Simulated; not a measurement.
Values are calculated unless marked as measured or tabulated.
Ac9+, 80 electrons, occupied as [Hg]. Code: a radial shooting solver on a logarithmic mesh with Libxc functionals. Model: scalar-relativistic Kohn-Sham, PBE, spin-polarised, spherical densities, finite nucleus; Fermi nuclear charge, rms radius 5.6697 fm.

Radial electron density D(r) = 4 pi r^2 rho(r):

r (bohr),D(r) (e/bohr)
0.0007532,12.59
0.000863,15.20
0.0009966,18.48
0.001151,22.40
0.001329,27.01
0.001535,32.41
0.001773,38.66
0.002031,45.38
0.002346,53.37
0.002709,62.21
0.003129,71.77
0.003613,81.85
0.004173,92.09
0.004781,101.5
0.005521,110.7
0.006377,118.4
0.007364,124.0
0.008505,126.9
0.009822,126.9
0.01125,124.5
0.013,120.1
0.01501,115.4
0.01733,112.3
0.02002,113.1
0.02293,118.9
0.02649,130.5
0.03059,145.9
0.03533,161.3
0.0408,171.4
0.04712,172.2
0.05398,164.1
0.06234,150.1
0.072,138.8
0.08315,137.6
0.09603,147.6
0.1109,160.9
0.1271,165.0
0.1467,152.4
0.1695,127.2
0.1957,104.8
0.226,98.81
0.259,107.2
0.2991,116.4
0.3454,111.1
0.3989,89.84
0.4606,63.86
0.532,45.32
0.6095,37.47
0.7039,34.43
0.8129,30.71
0.9388,24.28
1.084,16.80
1.252,10.38
1.435,6.040
1.657,3.078
1.913,1.357
2.21,0.4876
2.552,0.1333
2.947,0.02586
3.377,0.003793
3.9,0.0003161

D(r) has 4 maxima, at r = 0.00914, 0.0446, 0.124, 0.309 bohr, and minima at 0.0182, 0.0786, 0.221 bohr, inside which lie 1.85, 10.90, 30.16 electrons.

The calculation behind this needed 0.27 s on one thread (processor not recorded).
